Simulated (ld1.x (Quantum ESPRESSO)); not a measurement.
Values are calculated unless marked as measured or tabulated.
# Potentials for Po compared

Generated with ld1.x 7.5 (TM, RRKJ, ultrasoft, PAW), atompaw 4.2 or ONCVPSP 4.0.1. The cutoff is in Ry: for ld1.x and atompaw files where the sum of valence levels is converged to 10 mRy in a Bessel basis, for ONCV files where the hardest occupied wave has 1 mHa per electron of residual kinetic energy. The error is the largest all-electron minus pseudo excitation energy over each file’s own test configurations (ionisations up to +4, promotions, holes and added fractions of an electron), all of which were solved. The labels leave out finer settings (local radius, basis sizes, second energies), which also bear on the numbers. Spin-polarised tests are not counted. The rows are a selection from randomly drawn settings: files with unsolved tests, undetermined cutoffs or missed reference levels are left out.

A true bound ghost makes a file unfit for plane-wave use even where its test errors are small: the radial tests pick states by their node count and pass the ghost by.

```csv
potential,cutoff (Ry),largest error (meV),bound ghosts
"TM semilocal, PBEsol, scalar-relativistic, rc 1.40/2.45 (sp), local s, core correction yes, reference 6s2 6p4",70,-185,none
"TM, Wu–Cohen, scalar-relativistic, rc 1.80/2.55 (sp), local s, core correction no, reference 6s2 6p4",30,-112,none
"TM, PBE, fully relativistic, rc 1.70/2.10 (sp), local s, core correction no, reference 6s2 6p4",30,+62,none
"TM, LDA (PZ), scalar-relativistic, rc 1.95/2.50/1.85 (spd), local s, core correction no, reference 5d10 6s2 6p4",60,-198,none
```

**Question.** Fill in the row for Po: TM semilocal, PBE, scalar-relativistic, rc 1.35/1.70/1.30 (spd), local p, core correction yes, reference 6s2 6p4.

**Answer.** cutoff 120 Ry, largest error -100 meV, bound ghosts: d.

**Question.** Fill in the row for Po: PAW, LDA (PZ), scalar-relativistic, rc 1.90/1.95/1.50 (spd), local smoothed, core correction yes, reference 5d10 6s2 6p4.

**Answer.** cutoff 70 Ry, largest error -87 meV, bound ghosts: s, p.

**Question.** Fill in the row for Po: TM, LDA (PZ), scalar-relativistic, rc 1.40/1.85/1.15 (spd), local s, core correction no, reference 5d10 6s2 6p3.

**Answer.** cutoff 110 Ry, largest error +9.9 meV, bound ghosts: none.

Timing: 7 timed runs behind this took 1.2 to 2.8 s of wall time each (median 1.9 s), on one thread (processor not recorded).
